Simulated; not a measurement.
At-, configuration [Rn].

Method: scalar-relativistic Kohn-Sham, PBE, spin-polarised, spherical densities, finite nucleus; Fermi nuclear charge, rms radius 5.5391 fm; Watson sphere of charge +1.03 and radius 5.97 bohr; computed with a radial shooting solver on a logarithmic mesh with Libxc functionals.

Energy parts (eV; the electron-nucleus part includes the sphere):
part                       energy
total                  -622457.47
kinetic                 710145.83
electron-nucleus      -1559290.02
Hartree                 237877.47
exchange-correlation    -11190.75

Orbitals (lengths in bohr, moments of r in powers of bohr; <r^-3> diverges for s and p1/2; r(max) is where P^2 peaks):
orbital  occ.  eigenvalue (eV)      <r^2>    r(max)  <r^-3>
1s          2        -95854.19  0.0003253  0.009303       -
2s          2        -17376.78   0.004911   0.05433       -
2p          6        -14785.01   0.004236   0.04555   34170
3s          2        -4237.686    0.03151    0.1533       -
3p          6        -3501.959    0.03294    0.1542    8037
3d         10        -2784.161    0.02731    0.1257   952.5
4s          2        -995.8003     0.1489    0.3435       -
4p          6        -754.7343     0.1713    0.3636    2018
4d         10        -485.7967     0.1903    0.3684   213.6
4f         14        -191.5912     0.2071    0.3275   44.99
5s          2        -183.4214     0.6962    0.7362       -
5p          6        -113.9222     0.9011    0.8197   408.9
5d         10         -36.7225      1.450    0.9648   30.86
6s          2         -16.6791      4.436     1.719       -
6p          6          -4.5726      9.596     2.221   33.95

The highest occupied level is 6p at -4.573 eV. The electron density at the nucleus is 3.807e+06 e/bohr^3 (large components only).

Timing: the run behind this took 0.36 s of wall time on one thread (processor not recorded).
